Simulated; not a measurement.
Reaction (ligand exchange at a B–C bond): `OCCBF` + `OCF` → `FBOCF` + `CCO`

Gas-phase electronic energies from the program, PBE0-D4/def2-TZVP geometries. CCSD(T)/CBS adds triple-zeta CCSD(T) − MP2 to the extrapolated MP2 energy (def2 sets, frozen cores). Functionals use def2-TZVPP. B3LYP here is the variant with VWN-RPA as its local correlation; programs differ in this. One conformer a species, not always the lowest.

Q: Is it downhill or uphill in electronic energy at CCSD(T)/CBS, and by how much? (An estimate is asked.)

A: the program gave: Downhill: ΔE = -129.6 kJ/mol.

Q: What do these levels give: ωB97X-V, PBE, r2SCAN, B3LYP, MP2/def2-TZVPP, CCSD/CBS(def2)? (An estimate is asked.)

A: the program gave: ωB97X-V -127.9, PBE -126.1, r2SCAN -131.4, B3LYP -135.3, MP2/def2-TZVPP -132.5, CCSD/CBS(def2) -130.5 kJ/mol.

Largest T1 diagnostic among the species: 0.013.

In def2-TZVPP, CCSD(T) changes the Hartree–Fock value by +11.6 kJ/mol (the triples alone add +0.9 kJ/mol) and MP2 changes it by +10.7 kJ/mol.

Wall times of runs on species here: PBE0-D4/def2-TZVP vibrational analysis (3 runs), 24 s to 2.9 min each. They ran on 2 threads of Arm Neoverse N1 (where recorded). Some shared hosts; development build.
